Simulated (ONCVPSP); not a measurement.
## barium: ONCV pseudisation with LDA (Perdew-Wang 92), scalar-relativistic reference atom.

The input file (ONCVPSP 4.0.1):

```
# ATOM AND REFERENCE CONFIGURATION
# atsym  z   nc   nv     iexc    psfile
  Ba 56.00    9    3  -001012      upf
#
#   n    l    f
    1    0    2.00
    2    0    2.00
    2    1    6.00
    3    0    2.00
    3    1    6.00
    3    2   10.00
    4    0    2.00
    4    1    6.00
    4    2   10.00
    5    0    2.00
    5    1    6.00
    6    0    1.50
#
# PSEUDOPOTENTIAL AND OPTIMIZATION
# lmax
    2
#
#   l,   rc,      ep,       ncon, nbas, qcut
    0    2.85    0.00    4    9    3.60
    1    3.00    0.00    5    9    3.90
    2    2.30    0.23    3    8    3.60
#
# LOCAL POTENTIAL
# lloc, lpopt,  rc(5),   dvloc0
    2    5    2.30    0.00
#
# VANDERBILT-KLEINMAN-BYLANDER PROJECTORs
# l, nproj, debl
    0    2    2.10
    1    2    1.50
    2    0    3.10
#
# MODEL CORE CHARGE
# icmod, fcfact, rcfact
    3    1.50    1.10
#
# LOG DERIVATIVE ANALYSIS
# epsh1, epsh2, depsh
   -3.00    5.00    0.02
#
# OUTPUT GRID
# rlmax, drl
    6.00    0.01
#
# TEST CONFIGURATIONS
# ncnf
    4
# nvcnf
#   n    l    f
    3
    5    0    2.00
    5    1    6.00
    6    0    2.00
#
    3
    5    0    2.00
    5    1    6.00
    6    0    1.00
#
    3
    5    0    2.00
    5    1    6.00
    6    0    0.00
#
    4
    5    0    2.00
    5    1    6.00
    6    0    0.00
    6    1    1.00
#
```

Command:

```bash
oncvpsp.x < Ba.dat > Ba.out
```

Output (shortened: citation, most of the input echo, consistency checks and plot data are left out):

```
ONCVPSP  (Optimized Norm-Conservinng Vanderbilt PSeudopotential)
scalar-relativistic version 4.0.1

#   n    l    f        energy (Ha)
    1    0    2.00    -1.3679431E+03
    2    0    2.00    -2.1634131E+02
    2    1    6.00    -1.9410714E+02
    3    0    2.00    -4.5728842E+01
    3    1    6.00    -3.8600150E+01
    3    2   10.00    -2.8218246E+01
    4    0    2.00    -9.0409950E+00
    4    1    6.00    -6.7390408E+00
    4    2   10.00    -3.3960884E+00
    5    0    2.00    -1.3428190E+00
    5    1    6.00    -7.9083735E-01
    6    0    1.50    -2.0273179E-01

Reference configufation results
  iterations    24
  all-electron total energy (Ha)   -8.12922988D+03

Begin loop to  construct optimized pseudo wave functions
and semi-local pseudopoentials for all angular momenta

Calculating optimized projector #   1

 for l=   0

    Fraction of norm inside rc  0.972454
    Optimizing pswf for qcut=   3.61 a_B^-1,  ecut=   6.50 Ha
    Residual kinetic energy error=  2.11D-05 Ha

    Energy error per electron        Cutoff
         Ha          eV             Ha
         0.01000     0.27211        1.72
         0.00100     0.02721        3.42
         0.00010     0.00272        5.45
         0.00001     0.00027       12.69

Calculating optimized projector #   2

 for l=   0

    Fraction of norm inside rc  0.108506
    Optimizing pswf for qcut=   3.61 a_B^-1,  ecut=   6.50 Ha
    Residual kinetic energy error=  5.18D-05 Ha

    Energy error per electron        Cutoff
         Ha          eV             Ha
         0.01000     0.27211        1.54
         0.00100     0.02721        3.89
         0.00010     0.00272        6.01
         0.00001     0.00027       16.26

   Wellstate for l =  1  n =  7
     eigenvalue =   0.7092
     asymptotic potential =   1.2092
     half-point radius =  5.6317

Calculating optimized projector #   1

 for l=   1

    Fraction of norm inside rc  0.932412
    Optimizing pswf for qcut=   3.90 a_B^-1,  ecut=   7.62 Ha
    Residual kinetic energy error=  1.05D-05 Ha

    Energy error per electron        Cutoff
         Ha          eV             Ha
         0.01000     0.27211        3.32
         0.00100     0.02721        4.42
         0.00010     0.00272        5.32
         0.00001     0.00027        7.86

Calculating optimized projector #   2

 for l=   1

    Fraction of norm inside rc  0.213887
    Optimizing pswf for qcut=   3.90 a_B^-1,  ecut=   7.62 Ha
    Residual kinetic energy error=  1.26D-04 Ha

    Energy error per electron        Cutoff
         Ha          eV             Ha
         0.01000     0.27211        3.39
         0.00100     0.02721        4.53
         0.00010     0.00272        8.23
         0.00001     0.00027       30.56

WARNING wellstate: moderately localized bound state found for n= 5 l=  2
WARNING scattering state with energy  0.05000000
WARNING will be used for the first projector

   Wellstate for l =  2  n =  6
     eigenvalue =   0.0500
     asymptotic potential =   0.5500
     half-point radius = 12.8570

Calculating optimized projector #   1

 for l=   2

    Fraction of norm inside rc  0.095579
    Optimizing pswf for qcut=   3.60 a_B^-1,  ecut=   6.48 Ha
    Residual kinetic energy error=  2.81D-05 Ha

    Energy error per electron        Cutoff
         Ha          eV             Ha
         0.01000     0.27211        3.02
         0.00100     0.02721        4.55
         0.00010     0.00272        5.82
         0.00001     0.00027        7.69

Construct Vanderbilt / Kleinmman-Bylander projectors

B matrix Hermiticity error, ll=   0
   1   2    7.0995E-05

  Orthonormal projector coefficients  1.0904E+00 -1.1373E-01

B matrix Hermiticity error, ll=   1
   1   2   -1.0371E-04

  Orthonormal projector coefficients  7.1873E-01 -9.7439E-02

Model core correction analysis
  based on d2Exc/dn_idn_j

d2excae - all-electron derivatives

   -2.308452D-02   -2.048011D-02   -2.295377D-03
   -2.048010D-02   -2.067838D-02   -4.035438D-03
   -2.295162D-03   -4.034256D-03   -2.705897D-02

d2excps - pseudofunction derivatives with no core correction

   -3.657852D-02   -2.598335D-02   -3.817098D-03
   -2.598438D-02   -2.491731D-02   -4.549729D-03
   -3.817453D-03   -4.548585D-03   -2.723029D-02

rms 2nd derivative error    5.434773E-03

rmatch, rhocmatch    1.2817    2.5857

Teter function model core charge with specified parameters

d2excps - pseudofunction derivatives with core correction

   -3.148233D-02   -2.426873D-02   -3.255547D-03
   -2.426899D-02   -2.409320D-02   -4.379715D-03
   -3.255469D-03   -4.378555D-03   -2.716669D-02

rms 2nd derivative error    3.543167E-03

Pseudoatom total energy  -25.974331

Diagnostic tests using Vanderbilt-Kleinman-Bylander pseudopotentials
  1 or more projectors used as specified by nproj input data

   l    rcore       rmatch      e in        delta e   norm test  slope test

   0   2.8569532   2.9436965  -1.3428190   0.0000004   1.0001343   1.0001276
   0   2.8569532   2.9436965  -0.2027318   0.0000005   1.0000080   1.0000060

   1   3.0149836   3.1065250  -0.7908374  -0.0000001   1.0000721   1.0000725
   1   3.0149836   3.1065250   0.7091626   0.0000067   1.0000615   1.0000615

   2   2.3034342   2.3733715   0.0500000   0.0000018   1.0000012   1.0000012

 Testing for bound ghosts
   n   l    E NL Schr. Eq   E Basis Diag.   E Cutoff

   1   0       -1.342819       -1.342819     43.06
   2   0       -0.202731       -0.195602     43.06

   2   1       -0.790837       -0.790837     43.67

 Testing for highly-localized positive-energy ghosts
       l    <radius>/rc     E Basis Diag.   E Cutoff

Test configuration 0

   n   l     f        eae           eps        diff
   1   0  2.0000-1367.94308186
   2   0  2.0000 -216.34131306
   2   1  6.0000 -194.10714172
   3   0  2.0000  -45.72884160
   3   1  6.0000  -38.60015010
   3   2 10.0000  -28.21824605
   4   0  2.0000   -9.04099495
   4   1  6.0000   -6.73904080
   4   2 10.0000   -3.39608840
   5   0  2.0000   -1.34281899   -1.34281863    3.60D-07
   5   1  6.0000   -0.79083735   -0.79083742   -6.38D-08
   6   0  1.5000   -0.20273179   -0.20273130    4.90D-07

    Total energies and differences
      AE_ref= -8.12922988D+03  AE_tst= -8.12922988D+03  dif=  0.00D+00
      PS_ref= -2.59743310D+01  PS_tst= -2.59743310D+01  dif=  1.07D-13
      PSP excitation error= -1.07D-13

Test configuration 1

   n   l     f        eae           eps        diff
   1   0  2.0000-1367.84131055
   2   0  2.0000 -216.23961750
   2   1  6.0000 -194.00544878
   3   0  2.0000  -45.62719053
   3   1  6.0000  -38.49850019
   3   2 10.0000  -28.11659038
   4   0  2.0000   -8.93952558
   4   1  6.0000   -6.63759955
   4   2 10.0000   -3.29471275
   5   0  2.0000   -1.24230778   -1.24211702    1.91D-04
   5   1  6.0000   -0.69107538   -0.69107381    1.57D-06
   6   0  2.0000   -0.12301804   -0.12301515    2.89D-06

    Total energies and differences
      AE_ref= -8.12922988D+03  AE_tst= -8.12931106D+03  dif= -8.12D-02
      PS_ref= -2.59743310D+01  PS_tst= -2.60555181D+01  dif= -8.12D-02
      PSP excitation error=  6.87D-06

Test configuration 2

   n   l     f        eae           eps        diff
   1   0  2.0000-1368.05549131
   2   0  2.0000 -216.45359895
   2   1  6.0000 -194.21942472
   3   0  2.0000  -45.84105306
   3   1  6.0000  -38.71235993
   3   2 10.0000  -28.33046513
   4   0  2.0000   -9.15291753
   4   1  6.0000   -6.85091930
   4   2 10.0000   -3.50786454
   5   0  2.0000   -1.45324126   -1.45355871   -3.17D-04
   5   1  6.0000   -0.90012855   -0.90015317   -2.46D-05
   6   0  1.0000   -0.28740565   -0.28742440   -1.87D-05

    Total energies and differences
      AE_ref= -8.12922988D+03  AE_tst= -8.12910752D+03  dif=  1.22D-01
      PS_ref= -2.59743310D+01  PS_tst= -2.58519556D+01  dif=  1.22D-01
      PSP excitation error= -1.63D-05

Test configuration 3

   n   l     f        eae           eps        diff
   1   0  2.0000-1368.30718126
   2   0  2.0000 -216.70490986
   2   1  6.0000 -194.47072442
   3   0  2.0000  -46.09213091
   3   1  6.0000  -38.96343239
   3   2 10.0000  -28.58156747
   4   0  2.0000   -9.40308896
   4   1  6.0000   -7.10095369
   4   2 10.0000   -3.75758517
   5   0  2.0000   -1.69874207   -1.70021318   -1.47D-03
   5   1  6.0000   -1.14191239   -1.14215163   -2.39D-04

    Total energies and differences
      AE_ref= -8.12922988D+03  AE_tst= -8.12873390D+03  dif=  4.96D-01
      PS_ref= -2.59743310D+01  PS_tst= -2.54782226D+01  dif=  4.96D-01
      PSP excitation error= -1.36D-04

Test configuration 4

   n   l     f        eae           eps        diff
   1   0  2.0000-1368.09634375
   2   0  2.0000 -216.49458012
   2   1  6.0000 -194.26033148
   3   0  2.0000  -45.88216814
   3   1  6.0000  -38.75346244
   3   2 10.0000  -28.37157412
   4   0  2.0000   -9.19385961
   4   1  6.0000   -6.89181579
   4   2 10.0000   -3.54866549
   5   0  2.0000   -1.49284650   -1.49391473   -1.07D-03
   5   1  6.0000   -0.93825208   -0.93838365   -1.32D-04
   6   1  1.0000   -0.20823131   -0.20829308   -6.18D-05

    Total energies and differences
      AE_ref= -8.12922988D+03  AE_tst= -8.12900810D+03  dif=  2.22D-01
      PS_ref= -2.59743310D+01  PS_tst= -2.57525532D+01  dif=  2.22D-01
      PSP excitation error= -2.98D-06
```

The run took about 4.2 s on one core of a shared server CPU.
